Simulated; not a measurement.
`OC(F)(CF)CF` and `CC(O)(F)CF` differ in one atom or group.

PBE0-D4/def2-TZVP geometries, multiplicity 1. Each molecule was computed in one conformer, which needn't be the lowest.

```json
{"property": "size of the dipole moment (B3LYP/def2-TZVPP) / D", "`OC(F)(CF)CF`": "1.90"}
{"property": "HOMO–LUMO gap (PBE/def2-TZVPP) / eV", "`OC(F)(CF)CF`": "7.38"}
{"property": "HOMO energy (ωB97M-V/def2-TZVPP) / eV", "`OC(F)(CF)CF`": "-11.73"}
{"property": "size of the dipole moment (ωB97M-V/def2-TZVPP) / D", "`OC(F)(CF)CF`": "1.89"}
{"property": "zero-point energy (PBE0-D4/def2-TZVP) / kJ/mol", "`OC(F)(CF)CF`": "227.6"}
{"property": "HOMO–LUMO gap (B3LYP/def2-TZVPP) / eV", "`OC(F)(CF)CF`": "9.58"}
```

Question: Give the same properties after the change, and the shifts. (Estimate.)

Answer: The calculation gave: 
```csv
property,`CC(O)(F)CF`,shift
size of the dipole moment (B3LYP/def2-TZVPP) / D,2.26,0.36
HOMO–LUMO gap (PBE/def2-TZVPP) / eV,7.48,0.10
HOMO energy (ωB97M-V/def2-TZVPP) / eV,-11.43,0.30
size of the dipole moment (ωB97M-V/def2-TZVPP) / D,2.24,0.35
zero-point energy (PBE0-D4/def2-TZVP) / kJ/mol,245.8,18.2
HOMO–LUMO gap (B3LYP/def2-TZVPP) / eV,9.52,-0.06
```

Dipoles are sizes alone; their direction can turn.

B3LYP here is the variant with VWN-RPA as its local correlation; programs differ in this.

Positive LUMOs are unbound, so they and the gaps depend on the basis.

Wall times of runs on species here (12 atoms): PBE0-D4/def2-TZVPP single point (2 runs), 3.2 s each; B97M-V/def2-TZVPP single point (2 runs), 9.5 s each; wB97M-V/def2-TZVPP single point (2 runs), 12 to 13 s each; PBE0-D4/def2-TZVP relaxation (2 runs), 30 to 33 s each; PBE0-D4/def2-TZVP vibrational analysis (2 runs), 3.3 min each. They ran on 4 threads of Arm Neoverse V2 (where recorded). Some hosts were shared with other jobs. The program was a development build.
